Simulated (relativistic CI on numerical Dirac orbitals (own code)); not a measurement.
## Level scheme of Pa XVII

Computed by Dirac-Coulomb-Breit CI, separate exchange-only KLI orbitals for each configuration, model QED (radiative potential, 1s self-energy scaled to tabulated hydrogen-like ionisation energies), unscaled Slater integrals (own radial code, finite nucleus).

CI space (outside the closed core [Kr] 4d10): 4f14 5s2 5p6 5d7, 4f14 5s2 5p6 5d6 5f, 4f14 5s2 5p5 5d8, 4f14 5s2 5p6 5d6 6s, 4f14 5s2 5p4 5d9, 4f14 5s2 5p6 5d6 5g, 4f14 5s2 5p6 5d6 6p, 4f14 5s2 5p6 5d5 6s2, 4f14 5s 5p6 5d8, 4f14 5s2 5p6 5d5 5f 6s, 4f14 5s2 5p6 5d6 6d, 4f14 5s2 5p6 5d5 6p2, 4f14 5p6 5d9, 4f14 5s2 5p6 5d6 7s, 4f14 5s 5p5 5d9, 4f13 5s2 5p6 5d8. Levels of other configurations are missing.

The lowest level is 4f14 5s2 5p6 5d7 4F_9/2, with 66 % of that term; Hund's rules for 4f14 5s2 5p6 5d7 give 4F with J = 9/2, in agreement.

| No. | Configuration | Term | J | E (cm⁻¹) | % | Next component (%) | Landé g | Lifetime (s) |
| --- | --- | --- | --- | --- | --- | --- | --- | --- |
| 1 | 4f14 5s2 5p6 5d7 | 4F | 9/2 | 0 | 66 | 30 2G | 1.248 |  |
| 2 | 4f14 5s2 5p6 5d7 | 2P | 3/2 | 18242 | 49 | 26 2D | 1.221 |  |
| 3 | 4f14 5s2 5p6 5d7 | 2D | 5/2 | 28257 | 47 | 26 4P | 1.239 | 1.93e+00 |
| 4 | 4f14 5s2 5p6 5d7 | 4F | 7/2 | 61425 | 89 | 10 2G | 1.200 | 1.59e-04 |
| 5 | 4f14 5s2 5p6 5d7 | 4F | 3/2 | 75798 | 36 | 34 4P | 0.992 | 2.01e-04 |
| 6 | 4f14 5s2 5p6 5d7 | 2G | 9/2 | 76489 | 35 | 34 2H | 1.108 | 2.22e-04 |
| 7 | 4f14 5s2 5p6 5d7 | 4P | 5/2 | 78771 | 59 | 27 4F | 1.384 | 3.28e-04 |
| 8 | 4f14 5s2 5p6 5d7 | 4P | 1/2 | 82247 | 54 | 46 2P | 1.744 | 2.17e-04 |
| 9 | 4f14 5s2 5p6 5d7 | 2H | 11/2 | 91726 | 100 |  | 1.089 | 2.49e-03 |
| 10 | 4f14 5s2 5p6 5d7 | 2G | 7/2 | 98007 | 53 | 44 2F | 1.010 | 8.68e-04 |
| 11 | 4f14 5s2 5p6 5d7 | 2F | 5/2 | 106519 | 68 | 26 2D | 0.973 | 5.11e-04 |
| 12 | 4f14 5s2 5p6 5d7 | 2D | 3/2 | 131522 | 74 | 18 4F | 0.786 | 2.16e-04 |
| 13 | 4f14 5s2 5p6 5d7 | 4F | 5/2 | 137493 | 54 | 39 2D | 1.121 | 7.02e-05 |
| 14 | 4f14 5s2 5p6 5d7 | 4P | 3/2 | 143195 | 33 | 32 2P | 1.194 | 1.03e-04 |
| 15 | 4f14 5s2 5p6 5d7 | 2P | 1/2 | 151044 | 54 | 46 4P | 1.589 | 1.17e-04 |
| 16 | 4f14 5s2 5p6 5d7 | 2H | 9/2 | 154849 | 62 | 34 2G | 0.994 | 1.36e-04 |
| 17 | 4f14 5s2 5p6 5d7 | 2F | 7/2 | 159852 | 55 | 37 2G | 1.056 | 1.31e-04 |
| 18 | 4f14 5s2 5p6 5d7 | 2D | 5/2 | 197858 | 74 | 19 2F | 1.163 | 8.12e-05 |
| 19 | 4f14 5s2 5p6 5d7 | 2D | 3/2 | 223279 | 58 | 20 4F | 0.866 | 4.52e-05 |
| 20 | 4f14 5s2 5p6 5d6 6s | 6D | 9/2 | 670218 | 49 | 35 4F | 1.404 | 8.33e-07 |
| 21 | 4f14 5s2 5p6 5d6 6s | 4D | 7/2 | 685565 | 26 | 23 2F | 1.204 | 1.94e-07 |
| 22 | 4f14 5s2 5p6 5d6 6s | 4P | 5/2 | 686567 | 43 | 21 6D | 1.485 | 4.46e-07 |
| 23 | 4f14 5s2 5p6 5d6 6s | 2P | 3/2 | 695524 | 26 | 21 4D | 1.236 | 2.36e-07 |
| 24 | 4f14 5s2 5p6 5d6 6s | 4P | 1/2 | 714176 | 36 | 30 6D | 2.483 | 3.86e-07 |
| 25 | 4f14 5s2 5p6 5d6 6s | 6D | 7/2 | 724914 | 67 | 12 4D | 1.457 | 6.12e-07 |
| 26 | 4f14 5s2 5p6 5d6 6s | 6D | 9/2 | 734262 | 34 | 21 2G | 1.244 | 4.21e-07 |
| 27 | 4f14 5s2 5p6 5d6 6s | 6D | 3/2 | 738482 | 43 | 19 4P | 1.529 | 2.93e-07 |
| 28 | 4f14 5s2 5p6 5d6 6s | 4D | 5/2 | 740906 | 45 | 19 6D | 1.287 | 1.66e-07 |
| 29 | 4f14 5s2 5p6 5d6 6s | 4D | 7/2 | 745077 | 45 | 25 4H | 1.094 | 1.70e-07 |
| 30 | 4f14 5s2 5p6 5d6 6s | 4D | 1/2 | 745679 | 50 | 23 2P | 0.968 | 1.83e-07 |
| 31 | 4f14 5s2 5p6 5d6 6s | 4G | 11/2 | 748254 | 53 | 44 4H | 1.200 | 4.19e-07 |
| 32 | 4f14 5s2 5p6 5d6 6s | 4H | 13/2 | 750410 | 74 | 26 2I | 1.189 | 3.42e-07 |
| 33 | 4f14 5s2 5p6 5d6 6s | 2G | 9/2 | 759477 | 42 | 22 4H | 1.053 | 1.86e-07 |
| 34 | 4f14 5s2 5p6 5d6 6s | 2H | 11/2 | 761189 | 52 | 30 2I | 1.059 | 1.88e-07 |
| 35 | 4f14 5s2 5p6 5d6 6s | 4F | 5/2 | 763035 | 36 | 25 2D | 1.122 | 2.80e-07 |
| 36 | 4f14 5s2 5p6 5d6 6s | 4F | 3/2 | 764681 | 53 | 20 2D | 0.725 | 2.40e-07 |
| 37 | 4f14 5s2 5p6 5d6 6s | 4D | 7/2 | 765178 | 29 | 24 4F | 1.184 | 2.58e-07 |
| 38 | 4f14 5s2 5p6 5d6 6s | 4G | 5/2 | 768380 | 24 | 23 2F | 1.016 | 2.25e-07 |
| 39 | 4f14 5s2 5p6 5d6 6s | 4D | 3/2 | 781285 | 46 | 31 4P | 1.337 | 3.76e-07 |
| 40 | 4f14 5s2 5p6 5d6 6s | 4P | 1/2 | 783035 | 67 | 14 4D | 2.095 | 2.74e-07 |
| 41 | 4f14 5s2 5p6 5d6 6s | 4D | 5/2 | 783694 | 31 | 18 2F | 1.280 | 2.54e-07 |
| 42 | 4f14 5s2 5p6 5d6 6s | 2G | 9/2 | 786844 | 41 | 28 4G | 1.150 | 2.44e-07 |
| 43 | 4f14 5s2 5p6 5d6 6s | 2G | 7/2 | 789171 | 41 | 20 4F | 0.987 | 2.67e-07 |
| 44 | 4f14 5s2 5p6 5d6 6s | 4D | 1/2 | 789817 | 42 | 42 2P | 0.763 | 1.89e-07 |
| 45 | 4f14 5s2 5p6 5d6 6s | 2D | 3/2 | 793887 | 39 | 17 4P | 1.029 | 1.46e-07 |

Energies count from the lowest computed level; lifetimes are radiative, by E1, M1, E2, M2 decay to levels of this space only; some are left blank where a channel outside the calculation adds to the decay or the decay crosses a small, uncertain gap.

The mean weight of the leading LS term, summed over parents, in these 45 levels is 50 %, and that of the leading jj configuration (from the same eigenvectors) 91 %, so jj coupling describes them better and the LS labels are nominal.

At this charge energies of transitions that change n are usually good to better than 1 %, and those within a shell (Δn = 0) to a few per cent. Terms inside the open d or f shell come out 10 to 20 % too wide with unscaled integrals.

LS names give the leading component of a level, which can be under half, so a name can repeat, a term be missing and a line seem to break the LS rules.

Cost: the calculation behind this needed 2.7 s on one thread (processor not recorded).
